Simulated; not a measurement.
Gas-phase reaction R1 + R2 → P1, each structure at its B3LYP-D3(BJ)/def2-TZVP stationary point, reached from a drawn start (curvature not checked).
R1, F4H2OSi (SMILES F[Si](F)(F)F.O) (charge 0, multiplicity 1, Z-matrix in Å and degrees):
```
Si
F 1 1.5652
F 1 1.5718 2 112.44
F 1 1.5718 2 112.37 3 127.42
F 1 1.5763 2 106.94 4 116.29
O 3 2.7977 1 74.79 2 64.95
H 6 0.9634 3 121.47 1 76.33
H 6 0.9634 7 105.85 4 -118.66
```
P1, F4H4O2Si (SMILES F[Si](F)(F)F.O.O) (charge 0, multiplicity 1, Z-matrix in Å and degrees):
```
Si
F 1 1.5679
F 1 1.5680 2 115.66
F 1 1.5784 2 109.01 3 122.95
F 1 1.5784 2 108.81 4 114.03
O 3 2.8382 1 77.75 2 60.52
H 6 0.9634 3 112.53 1 75.33
H 6 0.9635 7 105.59 4 -106.99
O 2 2.8385 1 77.78 3 60.48
H 9 0.9634 2 112.87 1 74.69
H 9 0.9635 10 105.59 5 -106.52
```
R2, H2O (SMILES O) (charge 0, multiplicity 1, Z-matrix in Å and degrees):
```
O
H 1 0.9627
H 1 0.9627 2 105.24
```

P less R. No zero-point or thermal terms. One arrangement of each flexible species, with no search for the lowest. No counterpoise correction.

Frozen-core correlation throughout. CBS: X⁻³ extrapolation of the correlation energy, Hartree–Fock from the larger set.

Run with an electronic-structure code (Gaussian orbitals). No computed number here is a measurement.

Problem. What is the computed reaction energy (r2SCAN/def2-TZVPPD)?

Solution. -153 meV

Problem. What is the computed reaction energy (SCS-MP2/aug-cc-pV(D+d)Z)?

Solution. -142 meV

Problem. Estimate the reaction energy that MP2/CBS(aug-cc-pV(T+d)Z, aug-cc-pV(Q+d)Z) + ΔCCSD(T)/aug-cc-pV(D+d)Z returns for this input.

Solution. -143 meV

The program is a quantum-chemistry and plane-wave code.
